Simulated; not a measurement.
C4H10Zn (SMILES C[CH2][Zn][CH2]C), singlet, at a GFN2-xTB geometry (such geometries of metal compounds can be far from the true shape). Base run: the program with HF/STO-3G.

Input for the program:
Input:
```yaml
crystal:
  periodic: [false, false, false]
  atoms:
    - {symbol: Zn, position_ang: [-0.30746635, 0.04716029, 0.62768990]}
    - {symbol: C, position_ang: [1.31390756, -1.19685824, 0.96147938]}
    - {symbol: C, position_ang: [1.90057200, -1.54116347, -0.40799597]}
    - {symbol: H, position_ang: [1.05371279, -2.12216509, 1.47556822]}
    - {symbol: H, position_ang: [2.08550385, -0.71498622, 1.56321157]}
    - {symbol: H, position_ang: [2.21105267, -0.64433962, -0.94464031]}
    - {symbol: H, position_ang: [1.17887263, -2.07575537, -1.02592346]}
    - {symbol: H, position_ang: [2.77961763, -2.18124983, -0.30053390]}
    - {symbol: C, position_ang: [-1.48661245, 1.23677694, -0.58987469]}
    - {symbol: C, position_ang: [-0.76352145, 1.35347508, -1.93213218]}
    - {symbol: H, position_ang: [-1.64678273, 2.23759983, -0.18841351]}
    - {symbol: H, position_ang: [-2.47552791, 0.80937270, -0.75924929]}
    - {symbol: H, position_ang: [-0.62076556, 0.37589875, -2.39316623]}
    - {symbol: H, position_ang: [0.21393698, 1.82253568, -1.81723591]}
    - {symbol: H, position_ang: [-1.34170370, 1.96489878, -2.62917367]}
basis:
  gaussian:
    orbitals: STO-3G
hamiltonian:
  xc: hf
```

The base run was repeated with changes; each row names its change, and settings that it needs were set with it.

```json
[
 {"change": "base", "basis functions": "48", "E (Eh)": "-1912.66302"},
 {"change": "basis = cc-pVDZ-DK; relativity = spin-free X2C; nucleus = Gaussian", "basis functions": "149", "E (Eh)": "-1951.58005"},
 {"change": "basis = x2c-SVPall; relativity = spin-free X2C", "basis functions": "142", "E (Eh)": "-1951.14041"},
 {"change": "basis = cc-pVDZ-DK; relativity = none", "basis functions": "149", "E (Eh)": "-1925.91377"},
 {"change": "basis = jorge-DZP-DKH; relativity = none", "basis functions": "153", "E (Eh)": "-1930.00948"},
 {"change": "basis = cc-pVDZ-DK; relativity = spin-free X2C", "basis functions": "149", "E (Eh)": "-1951.58894"},
 {"change": "basis = jorge-DZP-DKH; relativity = spin-free X2C; nucleus = Gaussian", "basis functions": "153", "E (Eh)": "-1951.40112"},
 {"change": "basis = jorge-DZP-DKH; relativity = spin-free X2C", "basis functions": "153", "E (Eh)": "-1951.40899"},
 {"change": "basis = x2c-SVPall; relativity = none", "basis functions": "142", "E (Eh)": "-1928.82483"},
 {"change": "basis = x2c-SVPall; relativity = spin-free X2C; nucleus = Gaussian", "basis functions": "142", "E (Eh)": "-1951.13327"}
]
```

Absolute energies of different levels of theory aren't comparable as measures of quality.

The program warned in this series: the basis is contracted for relativity, which the run leaves out.

Basis sets contracted for a relativistic Hamiltonian are a mismatch without it, so the rows without relativity aren't non-relativistic limits. No row has spin-orbit coupling; sets with core potentials leave out the core electrons.
